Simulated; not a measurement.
Reactions of `[SiH3]N[SiH2]S`.

Program: an electronic-structure code. Geometries: PBE0-D4/def2-TZVP. ΔE: electronic, gas phase. CBS: MP2 limit from def2 TZ/QZ plus the TZ coupled-cluster correction, frozen cores. This one scheme is used for every species. Double bonds are as drawn, so ΔE can hold a change between cis and trans. One conformer a species, not always the lowest.

(1) Order these by ΔE at CCSD(T)/CBS, lowest first. (An estimate is asked.)
A. `[SiH3]N[SiH2]S` + `B/C=C/CO` → `B/C=C/[SiH3]` + `OCN[SiH2]S`
B. `[SiH3]N[SiH2]S` + `[NH2][AlH2]` → `[NH2][AlH][SiH2]S` + `N[SiH3]`
C. `[SiH3]N[SiH2]S` + `NC(N)=O` → `NC(=O)N[SiH3]` + `N[SiH2]S`
D. `[SiH3]N[SiH2]S` + `BO[SiH2]S` → `BO[SiH2]S[SiH3]` + `N[SiH2]S`
E. `[SiH3]N[SiH2]S` + `C=NC(C)=N` → `C=N[SiH2]N[SiH3]` + `CC(=N)S`
F. `[SiH3]N[SiH2]S` + `C=N` → `C=N[SiH2]N[SiH3]` + H₂S
G. `[SiH3]N[SiH2]S` + `NC(=O)[SiH2]Cl` → `[SiH3]N[SiH2][SiH2]Cl` + `NC(=O)S`

Largest T1 diagnostic: 0.015, for `NC(=O)S`.

Results:

(1) D (-0.05 eV), C (+0.05 eV), F (+0.21 eV), E (+0.30 eV), B (+0.67 eV), A (+0.81 eV), G (+0.97 eV).

Wall-clock times of runs on species here: PBE0-D4/def2-TZVP vibrational analysis (14 runs), 2.9 s to 4 min each. They ran on 2 to 4 threads of various AMD EPYC, Arm Neoverse and Intel Xeon processors (where recorded). Some shared hosts; development build.
